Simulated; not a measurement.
All-electron atom: Pa69+ in [Ar] 3d4 (the NIST ground configuration).

Calculated with a radial shooting solver on a logarithmic mesh with Libxc functionals: Dirac Kohn-Sham, LB94 model potential, spin-unpolarised, spherical densities, finite nucleus; open shells fill j = l - 1/2 first; Fermi nuclear charge, rms radius 5.6995 fm.

Energy parts (eV):
| part | energy |
|---|---|
| kinetic | 758509.48 |
| electron-nucleus | -1422977.10 |
| Hartree | 70096.35 |
(The LB94 potential has no energy functional, so no total or exchange-correlation energy is given.)

Orbitals (lengths in bohr, moments of r in powers of bohr; r(max) is where P^2 peaks):
orbital  occ.  eigenvalue (eV)      <r^2>    r(max)
1s1/2       2        -118336.5  0.0002695  0.008283
2s1/2       2        -26276.34   0.003930   0.04922
2p1/2       2        -25591.86   0.002706   0.03515
2p3/2       4        -21903.39   0.003838   0.04393
3s1/2       2        -10015.02    0.02366    0.1358
3p1/2       2        -9733.125    0.02101    0.1252
3p3/2       4        -8795.413    0.02603    0.1413
3d3/2       4        -8390.740    0.01900    0.1073
3d5/2       0        -8189.288    0.02030    0.1116

The highest occupied level is 3d3/2 at -8390.7 eV. The electron density at the nucleus is 5.686e+06 e/bohr^3. For comparison, the ionisation energy in NIST's Atomic Spectra Database is 8410 eV (theoretical). In exact Kohn-Sham theory the highest level is minus the ionisation energy, but local and semilocal functionals leave it too shallow, through self-interaction and a potential that decays too fast; potentials with the right tail come closer. The density falls to 0.001 e/bohr^3 at r = 0.49 bohr. Summed over all electrons, <r^2> = 0.2986 bohr^2, which gives a Langevin (diamagnetic) susceptibility term of -0.237 x 10^-6 cm^3/mol.

Beside tabulated values, note that spin-unpolarised runs miss the spin-polarisation part of the exchange energy of open shells.

The run behind this needed 0.07 s of wall time on one thread (processor not recorded).
